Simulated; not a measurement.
A set of 12 reactions (ligand exchange), with CCSD(T)/CBS values in kJ/mol:

```tsv
reaction	ΔE
`[BH2][GaH][O]C` + H₂Se → `C[O][GaH][SeH]` + BH₃	-117.0
`[SiH3][SiH2]C[SeH]` + H₂S → `S[SiH2]C[SeH]` + SiH₄	-54.9
`[F][Ti]([F])([F])[c]1ccccc1` + H₂Se → `[F][Ti]([F])([F])[SeH]` + `c1ccccc1`	-106.7
`[BH2][GaH][O]C` + HBr → `C[O][GaH][Br]` + BH₃	-146.9
`C#[C][Ge]([F])([Cl])[Cl]` + H–F → `[F][Ge]([F])([Cl])[Cl]` + `C#C`	-36.1
`FC[CH2][InH][SH]` + H–F → `[F][InH][SH]` + `CCF`	-74.0
`C[Si](C)(C)[O][Ti]([F])([F])[F]` + `BNCC` → `BN(CC)[Si](C)(C)C` + `[OH][Ti]([F])([F])[F]`	95.6
`O[CH](O)[GaH2]` + `OCC(F)(F)F` → `FC(F)(F)C[O][GaH2]` + `OCO`	-111.6
`C#[C][Ge]([F])([Cl])[Cl]` + HI → `[F][Ge]([Cl])([Cl])[I]` + `C#C`	-61.8
`CNB[SiH2]O` + `O[SiH3]` → `O[SiH2]BO[SiH3]` + CH₃NH₂	26.8
`C[SiH](F)I` + `CCO` → `CCO[SiH](C)F` + HI	-23.3
`B[CH2][Zn][NH2]` + CH₃SH → `C[S][Zn][NH2]` + `BC`	-50.2
```

Program: an electronic-structure code. Geometries: PBE0-D4/def2-TZVP. ΔE: electronic, gas phase. CCSD(T)/CBS adds triple-zeta CCSD(T) − MP2 to the extrapolated MP2 energy (def2 sets, frozen cores). This one scheme is used for every species. Functionals use def2-TZVPP. B3LYP here is the variant with VWN-RPA as its local correlation; programs differ in this. Elements past krypton have def2 core potentials. For Br, Ga, Ge, I, In, Se, Ti outer-core shells are correlated without core-valence functions, which leaves a few kJ/mol of doubt a bond. Scalar relativity is left out up to krypton. One conformer a species, not always the lowest. Close contacts that the SMILES don't draw, and that count in the energies: In···F 2.64 Å in `FC[CH2][InH][SH]`.

Task: Give the mean, mean absolute and largest difference (level minus CCSD(T)/CBS, kJ/mol) for: r2SCAN-D4, PBE0-D4, B3LYP-D4, B2PLYP, r2SCAN, PBE0, HF/def2-TZVPP, MP2/def2-TZVPP, SCS-MP2/def2-TZVPP, CCSD/def2-TZVPP, HF/def2-QZVPP, MP2/def2-QZVPP, SCS-MP2/def2-QZVPP, HF/CBS(def2). (An estimate is asked.)

Result: The calculation gave: 
| level | mean | mean absolute | largest |
| --- | --- | --- | --- |
| r2SCAN-D4 | -3.3 | 4.7 | -16.1 |
| PBE0-D4 | 0.8 | 4.4 | -8.3 |
| B3LYP-D4 | -3.4 | 4.4 | -16.4 |
| B2PLYP | -4.0 | 6.8 | -17.4 |
| r2SCAN | -3.4 | 5.4 | -18.0 |
| PBE0 | 0.7 | 6.2 | -12.7 |
| HF/def2-TZVPP | -12.3 | 18.2 | -36.0 |
| MP2/def2-TZVPP | -0.9 | 6.3 | -11.1 |
| SCS-MP2/def2-TZVPP | -2.1 | 5.6 | 10.6 |
| CCSD/def2-TZVPP | 0.1 | 4.4 | 13.4 |
| HF/def2-QZVPP | -13.2 | 19.0 | -38.3 |
| MP2/def2-QZVPP | -1.7 | 5.1 | -10.3 |
| SCS-MP2/def2-QZVPP | -2.9 | 4.1 | -9.4 |
| HF/CBS(def2) | -13.4 | 19.1 | -38.6 |

The largest T1 diagnostic in the set is 0.023, for `[OH][Ti]([F])([F])[F]` (customary mark 0.02).

CCSD(T)/CBS is a level of theory with its own doubt, and the functionals carry their triple-zeta basis error, so these figures describe this set and don't rank the functionals.

Wall-clock times of runs on species here (2 to 24 atoms): PBE0-D4/def2-TZVPP single point (41 runs), 0.15 to 7 s each on 2 to 4 threads, plus one NVIDIA H100 GPU for 4 of the runs; r2SCAN-D4/def2-TZVPP single point (41 runs), 0.45 to 8.5 s each on 2 to 4 threads, plus one NVIDIA H100 GPU for 4 of the runs; PBE0-D4/def2-TZVP relaxation (41 runs), 0.6 s to 2.1 min each on 2 to 4 threads, plus one NVIDIA H100 GPU for 5 of the runs; PBE0-D4/def2-TZVP vibrational analysis (34 runs), 1.2 s to 4.8 min each on 2 to 4 threads, plus one NVIDIA H100 GPU for 2 of the runs. They ran on various AMD EPYC, Arm Neoverse and Intel Xeon processors (where recorded). Some hosts and some GPUs were shared with other jobs. The program was a development build.
